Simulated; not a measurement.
Reactions of CH8O3Si2 (`C[SiH](O)[SiH](O)O`).

Computed with an electronic-structure code on PBE0-D4/def2-TZVP structures; ΔE is electronic, products minus reactants. CCSD(T)/CBS adds triple-zeta CCSD(T) − MP2 to the extrapolated MP2 energy (def2 sets, frozen cores). This one scheme is used for every species. DFT in def2-TZVPP. B3LYP here is the variant with VWN-RPA as its local correlation; programs differ in this. No spin–orbit coupling; open shells (•) take unrestricted orbitals. One conformer a species, not always the lowest. Close contacts that the SMILES don't draw, and that count in the energies: Cl···Al 2.46 Å in `C[SiH2][AlH][CH2]Cl`.

```tsv
reaction	B3LYP-D4 (kJ/mol)	ωB97X-V (kJ/mol)
`C[SiH](O)[SiH](O)O` + `C[SiH2][AlH][CH2]Cl` → `C[Si@@H](O)[Si@H](O)Cl` + `C[SiH2][AlH][CH2]O`	55	55
`C[SiH](O)[SiH](O)O` → `O[SiH](O)O` + `C[SiH]`	188	201
`C[SiH](O)[SiH](O)O` + H–F → `C[Si@H](O)[Si@H](O)F` + H₂O	-46	-46
`C[SiH](O)[SiH](O)O` + H₂ → `C[SiH2][SiH](O)O` + H₂O	73	71
`C[SiH](O)[SiH](O)O` → `C[SiH]O`• + `O[SiH]O`•	318	341
`C[SiH](O)[SiH](O)O` + `C=CF` → `C[SiH](O)F` + `C=C[SiH](O)O`	-247	-247
```

(1) Give the CCSD(T)/CBS values in the same order. (Estimate.)

Largest T1 diagnostic: 0.015, for `O[SiH]O`•.

## Answers

(1) Computed: 61, 186, -44, 68, 339, -265 kJ/mol.

Wall times of runs on species here: PBE0-D4/def2-TZVP vibrational analysis (12 runs), 0.15 s to 3.6 min each. They ran on 2 to 4 threads of AMD EPYC 7R13 or Arm Neoverse V2 (where recorded), plus one NVIDIA H100 GPU for one of the runs. Some shared hosts and GPUs; development build.
